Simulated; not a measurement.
Polarisabilities and homonuclear dispersion coefficients (atomic units). Calculated with a radial shooting solver on a logarithmic mesh with Libxc functionals: scalar-relativistic Kohn-Sham, exchange-only LDA, spin-unpolarised, spherical densities, finite nucleus; Fermi nuclear charge, rms radius of each element as measured or else 0.836 A^(1/3) + 0.57 fm. Response by self-consistent Sternheimer equations with the Hartree and adiabatic exchange-only LDA kernel, the relativistic mass of each level held fixed and spin-orbit coupling left out. "Uncoupled" leaves out the induced potential. Quadrupole and octupole values are given only where no p, d or f shell is open.

species,configuration,alpha1 (bohr^3),"alpha1, uncoupled",alpha2 (bohr^5),alpha3 (bohr^7),C6,C8,recommended alpha1
He,[He],1.765,1.946,4.087,23.06,2.027,24.80,1.38375 +/- 2e-05
Li+,[He],0.2196,0.2358,0.1496,0.2514,0.09381,0.3500,-
Be2+,[He],0.05726,0.06049,0.01847,0.01489,0.01272,0.02278,-
B3+,[He],0.02106,0.02201,0.003949,0.001868,0.002862,0.003003,-
C4+,[He],0.009477,0.009838,0.001161,0.0003608,0.0008697,0.0005989,-
N5+,[He],0.004875,0.005034,0.0004203,0.00009238,0.0003215,0.0001556,-
O6+,[He],0.002757,0.002836,0.0001763,0.00002886,0.0001355,0.00004852,-
F7+,[He],0.001675,0.001717,0.00008258,0.00001045,0.00006307,0.00001751,-
Ne8+,[He],0.001075,0.001099,0.00004210,4.244e-06,0.00003217,7.210e-06,-

Recommended values: Schwerdtfeger and Nagle, table of static dipole polarisabilities (2023 update), measured or computed.

Run times: 9 timed runs behind this needed 0.07 to 3.7 s of wall time each (median 0.07 s), on one thread (processor not recorded).
